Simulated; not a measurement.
U XXI, 72 electrons, occupied as [Xe] 4f14 5d4 (the NIST ground configuration). Method: Dirac Kohn-Sham, PBE, spin-unpolarised, spherical densities, finite nucleus; open shells fill j = l - 1/2 first; Fermi nuclear charge, rms radius 5.8571 fm; computed with a radial shooting solver on a logarithmic mesh with Libxc functionals.

Spin-orbit splittings of the eigenvalues, e(l+1/2) - e(l-1/2), with zeta = 2 splitting/(2l+1) and mean radii in bohr:

| shell | occ. | splitting (eV) | zeta (eV) | <r> j=l-1/2 | <r> j=l+1/2 |
|---|---|---|---|---|---|
| 2p | 6 | 3827 | 2551 | 0.04576 | 0.05599 |
| 3p | 6 | 882.7 | 588.5 | 0.1382 | 0.1565 |
| 3d | 10 | 179.3 | 71.72 | 0.1350 | 0.1404 |
| 4p | 6 | 231.6 | 154.4 | 0.3174 | 0.3534 |
| 4d | 10 | 42.86 | 17.14 | 0.3495 | 0.3602 |
| 4f | 14 | 11.30 | 3.229 | 0.3474 | 0.3526 |
| 5p | 6 | 61.74 | 41.16 | 0.6652 | 0.7278 |
| 5d | 4 | 10.63 | 4.253 | 0.7776 | 0.7953 |

The calculation behind this needed 0.16 s on one thread (processor not recorded).
